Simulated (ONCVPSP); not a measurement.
## Pseudopotential generation for chromium: ONCV, LDA (Perdew-Wang 92), scalar-relativistic.

```
Element                 : Cr (Z = 24)
Generator               : ONCVPSP 4.0.1
Type                    : optimised norm-conserving Vanderbilt (ONCV)
Functional              : LDA (Perdew-Wang 92)
Relativity              : scalar-relativistic
Frozen core             : [Ar]
Valence charge          : 6
Reference configuration : 3d5 4s1
Partial waves           : 4s: rc 2.85 bohr, ncon 4, nbas 8, qcut 2.3 1/bohr, 2 projectors, debl 2.6 Ha; p scattering state at 0.06 Ha: rc 2.65 bohr, ncon 3, nbas 7, qcut 2.9 1/bohr, 2 projectors, debl 2.4 Ha; 3d: rc 2.00 bohr, ncon 4, nbas 9, qcut 6.3 1/bohr, 2 projectors, debl 0.4 Ha
Local potential         : polynomial inside 1.65 bohr (lpopt 4, dvloc0 2 Ha)
Core correction         : Teter function, fcfact 4.75, rcfact 1.05
```

In the p channel the program set the typed energies aside and used 0.050, 2.450 Ha.

All-electron outer shells of the reference configuration (LDA (PZ), scalar-relativistic, ld1.x):

| shell | level (eV) | outermost node (bohr) | outermost maximum (bohr) |
| --- | --- | --- | --- |
| 3p | -45.35 | 0.33 | 0.80 |
| 4s | -4.20 | 1.12 | 2.74 |
| 3d | -3.13 | – | 0.84 |

What the tests gave:

```json
{
 "Cutoffs needed": "19 Ha and 60 Ha (the cutoffs (Ha) at which the residual kinetic energy of the hardest occupied pseudo-wave falls to 1 and 0.1 mHa per electron)",
 "Ghost test": "no bound ghost flagged; GHOST(+) flagged for s at 89.4 eV",
 "Configuration tests": "1 of 4 tests not solved or not reliable",
 "rms error of d²Exc/dni dnj": "10.80 mHa without and 6.96 mHa with the model core"
}
```

Generation and tests took about 2.5 s on one core of a shared server CPU.
